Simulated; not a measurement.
## A rate constant, worked out

An elementary step of GeNH$_{4}$F, closed shell (GeNH₄F ([NH2][GeH2][F]) → GeNH₃ ([NH][GeH2]) + HF; Ge–F, N–H broken or loosened, F–H formed or tightened). The start structure is the reactant molecule, and the electronic barrier above it is 2.859 eV by CCSD(T) at an estimated basis limit (MP2 extrapolated from triple and quadruple zeta, plus CCSD(T) − MP2 in triple zeta). Program: an electronic-structure code. Basis: def2-TZVPP and def2-QZVPP. Cores are frozen in the correlated methods. Filled d shells of the heavier atoms are correlated. The def2 sets are not built for correlating such inner shells, so the correlated values are less sure here. Extrapolation: Hartree–Fock as exp(−7.88 √X), correlation as X^−2.97. Harmonic wavenumbers at PBE0-D4/def2-TZVP, in cm⁻¹:

Start: 225, 248, 507, 507, 676, 692, 729, 815, 854, 920, 1583, 2194, 2203, 3578, 3675.

Saddle: 253i, 204, 317, 532, 607, 686, 845, 875, 957, 1043, 1182, 2124, 2204, 2215, 3544.

Task: Work out the transition-state-theory rate constant at 900 K from these numbers alone (harmonic vibrations; rotation, path degeneracy and anharmonicity left out), and the Wigner tunnelling factor. Use 1 cm⁻¹ = 1.2398 × 10⁻⁴ eV and k_B = 8.617 × 10⁻⁵ eV/K.

Result: Zero-point energies, half the sums: start 19406/2 cm⁻¹ = 1.2030 eV; saddle, real modes only, 17335/2 cm⁻¹ = 1.0746 eV.
Barrier with zero-point energy: 2.859 + 1.0746 − 1.2030 = 2.7306 eV.
k_BT = 0.07756 eV, so the barrier is 35.21 k_BT.
Vibrational partition functions from the zero-point level, ln q = −Σ ln(1 − exp(−hν/k_BT)): start 5.702, saddle 4.939.
k = (k_BT/h) exp(ln q‡ − ln q) exp(−E0/k_BT), with log₁₀(k_BT/h in s⁻¹) = 13.27: log₁₀ k = 13.27 + (-0.763 − 35.21)/2.3026 = -2.35, so k ≈ 4 × 10^(-3) s⁻¹.
Wigner factor: 1 + (hν‡/k_BT)²/24 = 1 + (0.40)²/24 = 1.01. A change of 1 kcal/mol (0.043 eV) in the barrier would change k by a factor of 1.7 at this temperature.

The T1 diagnostic stays at or below 0.019. The restricted Hartree–Fock reference is unstable towards an unrestricted one at one or more of these structures.

Labels in which every atom is bracketed show which atoms are joined, not bond orders.

For scale, one of the runs: CCSD(T)/def2-TZVPP, 166 basis functions, launched by `dft run in.yaml --threads 2 --pin off --events-out ev --progress --plain --max-ram 4352MiB`. Hardware: 2 CPU threads of an Arm Neoverse V1, shared host. Wall time 56 s; peak host memory 1.4 GiB.
